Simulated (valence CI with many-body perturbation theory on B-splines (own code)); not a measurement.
Bk¹⁶⁺: what each term of the Hamiltonian does

Level of theory: configuration interaction combined with many-body perturbation theory (CI+MBPT): three valence electrons over a frozen Dirac-Fock core [Xe] 4f14 5d10, a basis of 8 s, 8 p, 9 d, 9 f, 6 g, 3 h, 2 i functions for each j, with the one-electron correlation potential Σ1, the two-electron term Σ2, the three-electron term Σ3, Breit, model QED; selected CI, second order for the rest (own B-spline code, finite nucleus).

No measured spectrum was set against this ion. As an estimate, terms of the open shell hold to a few per cent of their energy, and close levels can change places; configurations with another count of f electrons can be misplaced by thousands of cm⁻¹. Core correlation moves these levels by up to 16000 cm⁻¹, and in measured spectra 5 to 20 % of such shifts remained as error; rates that hang on mixing are uncertain with them. The lowest computed level is not the ground level that NIST lists (2F°5/2, for many ions itself from theory).

Each rung adds one term. CI alone is the Dirac-Coulomb CI over the frozen core; QED comes last and gives the full result, which names the levels. Energies are above (6s^2 6p1/2) J=1/2 on the same rung, in eV. A blank means that the level has no clear partner on that rung.

Levels are named by their leading jj configuration (3d3/2^4 stands for four electrons in 3d with j = 3/2), which in mixed levels can hold well under half, so a name can repeat and another be missing. Letters in brackets count levels of one name in rising energy.

| Level | CI alone | + Σ1 | + Σ2 | + Σ3 | + Breit | Full |
| --- | --- | --- | --- | --- | --- | --- |
| (5f5/2 6s^2) J=5/2 | 3.005 | 3.236 | 1.716 | 1.705 | 1.212 | 1.126 |
| (5f7/2 6s^2) J=7/2 | 5.222 | 5.572 | 4.089 | 4.075 | 3.512 | 3.437 |
| (6s^2 6p3/2) J=3/2 | 24.693 | 25.073 | 25.212 | 25.216 | 24.956 | 24.965 |
| (5f5/2 6s 6p1/2) J=5/2 [a] | 27.284 | 27.591 | 27.038 | 26.977 | 26.638 | 26.310 |
| (5f5/2 6s 6p1/2) J=7/2 | 29.209 | 29.566 | 28.767 | 28.747 | 28.362 | 28.026 |
| (5f5/2 6s 6p1/2) J=3/2 | 29.614 | 29.960 | 28.896 | 28.934 | 28.484 | 28.135 |
| (6s 6p1/2^2) J=1/2 | 28.075 | 28.181 | 28.400 | 28.409 | 28.500 | 28.238 |
| (5f5/2^2 6s) J=7/2 |  |  | 29.483 | 29.494 | 28.740 | 28.350 |
| (5f5/2 6s 6p1/2) J=5/2 [b] | 30.142 | 30.488 | 29.384 | 29.330 | 28.916 | 28.576 |
| (5f5/2^2 6s) J=9/2 |  |  | 30.132 | 30.139 | 29.347 | 28.951 |
| (5f7/2 6s 6p1/2) J=7/2 [a] | 30.183 | 30.582 | 29.994 | 29.944 | 29.496 | 29.169 |
| (5f5/2^2 6s) J=3/2 | 32.882 | 33.403 | 31.169 | 31.168 | 30.460 | 30.080 |
| (5f7/2 6s 6p1/2) J=9/2 |  |  | 31.192 | 31.193 | 30.577 | 30.223 |
| (5f5/2^2 6s) J=5/2 | 33.280 | 33.826 | 31.590 | 31.578 | 30.819 | 30.433 |
| (5f5/2 5f7/2 6s) J=11/2 [a] | 33.506 | 34.151 | 31.902 | 31.909 | 31.020 | 30.628 |
| (5f7/2 6s 6p1/2) J=7/2 [b] | 32.854 | 33.331 | 32.142 | 32.075 | 31.512 | 31.163 |
| (5f5/2 5f7/2 6s) J=7/2 [a] | 34.183 | 34.819 | 32.583 | 32.579 | 31.731 | 31.345 |
| (5f7/2 6s 6p1/2) J=5/2 | 32.676 | 33.119 | 32.177 | 32.203 | 31.729 | 31.393 |
| (5f5/2 5f7/2 6s) J=9/2 [a] | 34.384 | 34.986 | 32.963 | 32.955 | 32.184 | 31.804 |

Problem. How does the ionisation energy move along the ladder, and which term matters most?

Solution. CI alone 293.70, + Σ1 296.43, + Σ2 295.87, + Σ3 295.84, + Breit 295.41, + QED 295.40 eV. The largest step is Σ1, 2.72 eV. NIST lists 303 ± 15 eV (theoretical).

The run behind this needed 3.8 min of wall time on one thread of Arm Neoverse V1. The host was shared, so the time is rough.
